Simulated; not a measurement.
A set of 12 reactions (substitution), with CCSD(T)/CBS values in kJ/mol:

```
                                                                       reaction     ΔE
           `C[O][Al]([OH])[SH]` + `CCB(O)O` → `CCB(O)OC` + `[OH][Al]([OH])[SH]`   -7.7
               `C[O][Al]([OH])[Br]` + `N=CCO` → `COCC=N` + `[OH][Al]([OH])[Br]`   -0.3
`C[O][GeH2][SH]` + `[F][Al]([SH])[Cl]` → `C[S][Al]([F])[Cl]` + `[OH][GeH2][SH]`  -35.1
                                         `CC(F)(F)Cl` + H–F → `CC(F)(F)F` + HCl  -30.3
                                        `BC(Cl)CC` + `CCCS` → `CCCSCC` + `BCCl`   23.8
                         `CC1=CC1C` + `[F][Cd][SH]` → `C[S][Cd][F]` + `CC1=CC1`   33.2
                    `C=C(F)/C(F)=C/F` + `N[SiH3]` → `C=C(F)N[SiH3]` + `F/C=C/F`   21.6
                     `C=[C]([SiH3])[InH2]` + CH₃SH → `C=C([SiH3])SC` + `[InH3]`   28.1
                                              `C=CCC=C` + H–F → `C=CCF` + `C=C`   60.0
                              `CC[SiH2]I` + `O[SiH3]` → `CCO[SiH3]` + `[SiH3]I`   81.9
                                `CNC([SiH3])S` + `NCF` → `CNCF` + `NC([SiH3])S`    2.3
     `C[O][Al]([Cl])[Cl]` + `C=N[SiH2]N` → `C=N[SiH2]NC` + `[OH][Al]([Cl])[Cl]`  -20.2
```

Isolated molecules relaxed with PBE0-D4/def2-TZVP; ΔE leaves out vibrations. CCSD(T)/CBS adds triple-zeta CCSD(T) − MP2 to the extrapolated MP2 energy (def2 sets, frozen cores). This one scheme is used for every species. Double bonds are as drawn, so ΔE can hold a change between cis and trans. DFT in def2-TZVPP. B3LYP here is the variant with VWN-RPA as its local correlation; programs differ in this. def2 core potentials past Kr. For Br, Cd, Ge, I, In outer-core shells are correlated without core-valence functions, which leaves a few kJ/mol of doubt a bond. Scalar relativity is left out up to krypton. One conformer a species, not always the lowest. Close contacts that the SMILES don't draw, and that count in the energies: Cl···B 2.13 Å in `BC(Cl)CC`.

Give the mean, mean absolute and largest difference (level minus CCSD(T)/CBS, kJ/mol) for: PBE-D4, r2SCAN-D4, PBE0-D4, ωB97M-V, B2PLYP, r2SCAN, B3LYP, HF/def2-TZVPP, MP2/def2-TZVPP, SCS-MP2/def2-TZVPP, CCSD/def2-TZVPP, CCSD(T)/def2-TZVPP, HF/def2-QZVPP, MP2/def2-QZVPP. (An estimate is asked.)

The calculation gave: 
```
             level  mean  mean absolute  largest
            PBE-D4  -1.9            4.6    -17.8
         r2SCAN-D4  -2.6            5.1    -15.8
           PBE0-D4  -1.8            3.9    -14.6
           ωB97M-V  -2.8            4.2    -12.7
            B2PLYP  -2.6            4.4    -13.3
            r2SCAN  -2.7            5.5    -15.7
             B3LYP  -4.3            7.4    -23.5
     HF/def2-TZVPP  -7.1           12.4    -32.3
    MP2/def2-TZVPP   1.5            2.3      9.3
SCS-MP2/def2-TZVPP  -0.7            1.7     -4.8
   CCSD/def2-TZVPP  -1.4            3.6    -12.4
CCSD(T)/def2-TZVPP  -0.5            2.6     -8.2
     HF/def2-QZVPP  -7.0           12.5    -32.1
    MP2/def2-QZVPP   1.9            2.9     11.7
```

The largest T1 diagnostic in the set is 0.016, for `[F][Cd][SH]` (customary mark 0.02).

CCSD(T)/CBS is a level of theory with its own doubt, and the functionals carry their triple-zeta basis error, so these figures describe this set and don't rank the functionals.

Wall-clock times of runs on species here (2 to 18 atoms): PBE-D4/def2-TZVPP single point (47 runs), 0.2 to 6 s each on 2 to 4 threads, plus one NVIDIA H100 GPU for 2 of the runs; r2SCAN-D4/def2-TZVPP single point (47 runs), 0.5 to 10 s each on 2 to 4 threads, plus one NVIDIA H100 GPU for 2 of the runs; CCSD(T)/def2-QZVPP single point (8 runs), 0.75 to 49 s each on 2 to 4 threads, plus one NVIDIA H100 GPU for 3 of the runs; wB97M-V/def2-TZVPP single point (47 runs), 0.55 to 18 s each on 2 to 4 threads, plus one NVIDIA H100 GPU for 2 of the runs; PBE0-D4/def2-TZVP relaxation (47 runs), 0.65 s to 4.9 min each on 2 to 4 threads, plus one NVIDIA H100 GPU for 3 of the runs; PBE0-D4/def2-TZVP vibrational analysis (34 runs), 1.2 s to 4.5 min each on 2 to 4 threads. They ran on various AMD EPYC, Arm Neoverse and Intel Xeon processors (where recorded). Some hosts and some GPUs were shared, so the times are rough. The program was a development build.
